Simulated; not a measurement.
`C#CB[SiH2][SeH]` + NH₃ → `C#CBN` + `[SiH3][SeH]` at 400 K and 1 bar (cleavage of the B–Si bond).

Calculated with an electronic-structure code (gas phase, PBE0-D4/def2-TZVP geometries, no zero-point term in ΔE). CCSD(T)/CBS is the MP2 limit (def2-TZVPP, def2-QZVPP) plus CCSD(T) − MP2 in def2-TZVPP, frozen cores. This one scheme is used for every species. For Se outer-core shells are correlated without core-valence functions, which leaves a few kJ/mol of doubt a bond. Scalar relativity is left out up to krypton. Each species was taken in one conformer, which may not be the lowest. Close contacts that the SMILES don't draw, and that count in the energies: Se···B 2.28 Å in `C#CB[SiH2][SeH]`.

```csv
species,CCSD(T)/CBS energy (Eh),H − E (kJ/mol),S (J/(mol·K))
`C#CB[SiH2][SeH]`,-2793.63519,186.2,395.6
NH₃,-56.50880,104.2,203.1
`C#CBN`,-157.99831,179.9,309.0
`[SiH3][SeH]`,-2692.20088,107.1,307.6
```

H − E and S are ideal-gas, rigid-rotor, harmonic terms from PBE0-D4/def2-TZVP, for one conformer and one mirror image of each species. 1 Eh = 2625.50 kJ/mol, R = 8.31446 J/(mol·K).

**Question.** By hand: ΔE, ΔH, ΔS and ΔG.

**Answer.** ΔE = (-157.99831) + (-2692.20088) − (-2793.63519) − (-56.50880) = -0.05520 Eh = -144.9 kJ/mol. Δ(H − E) = 179.9 + 107.1 − 186.2 − 104.2 = -3.4, so ΔH = -148.3 kJ/mol. ΔS = 309.0 + 307.6 − 395.6 − 203.1 = 17.9 J/(mol·K). ΔG = -148.3 − 400 × (17.9)/1000 = -155.5 kJ/mol.

**Question.** By hand: the equilibrium constant, and the temperature at which ΔG would vanish if ΔH and ΔS stayed fixed.

**Answer.** log₁₀ K = −ΔG/(RT ln 10) = 20.3. ΔH and −TΔS have one sign here, so there is no such temperature.

ΔH outweighs TΔS. A doubt of 5 kJ/mol in ΔE shifts log₁₀ K by 0.7 here. Other conformers and mirror images would add mixing entropy, several J/(mol·K) or more a flexible species. These are equilibria of isolated gas molecules and say nothing of rates. Largest T1 diagnostic: 0.014 (customary marks: 0.02 for closed shells, 0.045 for open ones).

Wall times of runs on species here (4 to 10 atoms): PBE0-D4/def2-TZVPP single point (4 runs), 0.46 to 4.1 s each on 2 to 4 threads; CCSD(T)/def2-QZVPP single point, 10 s on 2 threads; PBE0-D4/def2-TZVP relaxation (4 runs), 2.4 to 45 s each on 2 to 4 threads; MP2/def2-QZVPP single point (3 runs), 7.5 to 30 s each on 2 to 4 threads; CCSD(T)/def2-TZVPP single point (4 runs), 1.6 s to 3.4 min each on 2 to 4 threads; PBE0-D4/def2-TZVP vibrational analysis (4 runs), 7.5 s to 3.3 min each on 2 to 4 threads. They ran on AMD EPYC 7R13 or Arm Neoverse V1 (where recorded). Some hosts were shared, and the program was a development build.
